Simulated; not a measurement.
Species: S III. Configuration: [Ne] 3s2 3p2.

Method: non-relativistic Kohn-Sham, TPSS, spin-polarised, spherical densities, point nucleus; open shells are filled with parallel spins first; meta-GGA in the generalised Kohn-Sham scheme; computed with a radial shooting solver on a logarithmic mesh with Libxc functionals.

Energy parts (Ry):
part                       energy
total                  -793.79752
kinetic                 792.87190
electron-nucleus      -1863.43502
Hartree                 326.63634
exchange-correlation    -49.87073

Orbitals (lengths in bohr, moments of r in powers of bohr; r(max) is where P^2 peaks):
orbital  occ.  eigenvalue (Ry)    <r^2>   r(max)
1s up       1        -178.7713  0.01270  0.06372
1s down     1        -178.7439  0.01270  0.06372
2s up       1        -17.48433   0.2735   0.3887
2s down     1        -17.46076   0.2731   0.3889
2p up       3        -13.44770   0.2444   0.3254
2p down     3        -13.41233   0.2438   0.3257
3s up       1         -2.99702    2.848    1.369
3s down     1         -2.76281    2.916    1.372
3p up       2         -2.14339    3.558    1.483
3p down     0         -1.92888    3.759    1.512

The highest occupied level is 3p up at -29.162 eV. Spin moment in Bohr magnetons: 2.

Timing: the run behind this took 0.12 s (wall time) on one thread (processor not recorded).
